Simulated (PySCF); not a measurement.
**Cu(CO)(SeMe): computed shieldings and shifts**

Cu(CO)(SeMe), C2H3CuOSe, point group C1.

Geometry:
```json
{"atom": "Cu1", "x (Å)": "0.482", "y (Å)": "-1.016", "z (Å)": "0.976"}
{"atom": "C2", "x (Å)": "0.397", "y (Å)": "-1.156", "z (Å)": "2.798"}
{"atom": "O3", "x (Å)": "0.337", "y (Å)": "-1.220", "z (Å)": "3.926"}
{"atom": "Se4", "x (Å)": "0.621", "y (Å)": "-0.902", "z (Å)": "-1.264"}
{"atom": "C5", "x (Å)": "-0.297", "y (Å)": "0.811", "z (Å)": "-1.569"}
{"atom": "H6", "x (Å)": "-1.310", "y (Å)": "0.804", "z (Å)": "-1.148"}
{"atom": "H7", "x (Å)": "-0.368", "y (Å)": "0.947", "z (Å)": "-2.657"}
{"atom": "H8", "x (Å)": "0.276", "y (Å)": "1.646", "z (Å)": "-1.146"}
```

GIAO calculations in PySCF 2.14.0 with density-fitted response routines on the PBE0-D3(BJ)/def2-SVP structure: isolated species, non-relativistic, equivalent atoms averaged; basis pcSseg-1 (pcSseg-2 on Cu).

Question: Give the isotropic shieldings (ppm) with B3LYP, PBE, PBE0.

Answer: 
```csv
atoms,environment,B3LYP,PBE,PBE0
Se4,"selenium bonded to C, Cu",1785,1699,1914
Cu1,"Cu bonded to C, Se",763,548,811
O3,oxygen bonded to C,-48.6,-45.2,-45.4
C2,"carbon bonded to Cu, O",7.8,10.9,12.1
C5,"carbon bonded to Se, 3 H",174.8,175.3,180.9
H6/H7/H8,hydrogen on a carbon bonded to Se,29.57,29.29,29.51
HOMO–LUMO gap (eV),–,2.87,1.64,3.28
```

Question: And the chemical shifts, against references computed in the same way?

Answer: 
```json
{"atoms": "Se4", "nucleus, reference": "77Se, Me2Se", "B3LYP": "-104", "PBE": "-29", "PBE0": "-144"}
{"atoms": "O3", "nucleus, reference": "17O, H2O", "B3LYP": "382.6", "PBE": "379.8", "PBE0": "380.0"}
{"atoms": "C2", "nucleus, reference": "13C, TMS", "B3LYP": "171.4", "PBE": "169.2", "PBE0": "172.3"}
{"atoms": "C5", "nucleus, reference": "13C, TMS", "B3LYP": "4.4", "PBE": "4.8", "PBE0": "3.5"}
{"atoms": "H6/H7/H8", "nucleus, reference": "1H, TMS", "B3LYP": "1.81", "PBE": "1.90", "PBE0": "1.76"}
```

Question: Which part of the shielding of Se4 depends on the functional?

Answer: Diamagnetic: B3LYP 2997, PBE 2997, PBE0 2997 ppm; paramagnetic: B3LYP -1213, PBE -1298, PBE0 -1084 ppm. The diamagnetic part, set mainly by inner electrons, hardly moves; the paramagnetic part goes with low-lying magnetically allowed excitations and carries the spread.

Question: What couplings does PBE/pcJ-1 (pcSseg-1 on Cu, pcSseg-1 on Se) give?

Answer: 1J(C5,H6) = 136.1, 1J(C2,O3) = 27.5, 2J(H6,H7) = -9.7 Hz (averaged over equivalent pairs; isotopes 13C, 1H, 17O).

Relativistic effects, spin–orbit coupling among them, are left out; they matter for Se and for the light atoms bonded to it. Unscaled 17O shifts of doubly bonded oxygen tend to come out too high, by tens of ppm or more. Experimental scales use liquid or dissolved standards, which lie at an offset from isolated H2O (liquid H2O: subtract about 36 ppm).

Timing: 4 timed runs behind this (inputs of 8 atoms) took 25 to 44 s of wall time each, on one thread of Arm Neoverse V1. For example: B3LYP/pcSseg-1 Cu:pcSseg-2 NMR shielding, 25 s; PBE/pcSseg-1 Cu:pcSseg-2 NMR shielding, 38 s; PBE0/pcSseg-1 Cu:pcSseg-2 NMR shielding, 39 s. The times give a sense of scale, and aren't a controlled comparison. The hosts were shared with other jobs, which can slow a run.
